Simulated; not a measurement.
BeO (SMILES [Be]=[O]), singlet (typed; the unrestricted solution is spin-contaminated), at a GFN2-xTB geometry (such geometries of metal compounds can be far from the true shape), with bond 2-1 at 1.5 times its length.

Here is a job for the program.
Input:
```yaml
crystal:
  periodic: [false, false, false]
  atoms:
    - {symbol: Be, position_ang: [-0.00000000, -0.00000000, -0.86305072]}
    - {symbol: O, position_ang: [0.00000000, 0.00000000, 1.07881340]}
basis:
  gaussian:
    orbitals: cc-pVDZ
hamiltonian:
  xc: hf
scf: {lower_state_search: standard}
magnetization: {spin_polarized: true}
```

What does this run give for the total energy, <S^2>, number of basis functions?


```json
{
 "total_energy": "-89.4002 Eh",
 "<S^2>": "1.008",
 "number_of_basis_functions": "28"
}
```
